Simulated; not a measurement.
Task: The mean radii <r> (bohr) of the occupied orbitals of an atom or ion are listed with their occupations. Calculated with a radial shooting solver on a logarithmic mesh with Libxc functionals: Dirac Kohn-Sham, PBE, spin-unpolarised, spherical densities, finite nucleus; Fermi nuclear charge, rms radius of each element as measured or else 0.836 A^(1/3) + 0.57 fm.

| orbital | occ. | <r> |
|---|---|---|
| 1s1/2 | 2 | 0.01323 |
| 2s1/2 | 2 | 0.05435 |
| 2p1/2 | 2 | 0.04384 |
| 2p3/2 | 4 | 0.05412 |
| 3s1/2 | 2 | 0.1357 |
| 3p1/2 | 2 | 0.1264 |
| 3p3/2 | 4 | 0.1424 |
| 3d3/2 | 0.8 | 0.1213 |
| 3d5/2 | 1.2 | 0.1260 |

Name the element and its charge. Open shells, if any, are shared by 2j + 1.

Result: Z = 94, plutonium, charge +74: Pu74+ in [Ar] 3d2. The 1s radius gives Z: for a bare nucleus <r> = (2 gamma + 1)/(2Z) with gamma = sqrt(1 - (Z/c)^2), 0.01306 bohr for Z = 94, and screening makes it slightly larger (0.01323 here). The occupations add up to 20, and the charge is Z minus that.

Timing: the run behind this needed 0.06 s on one thread (processor not recorded).
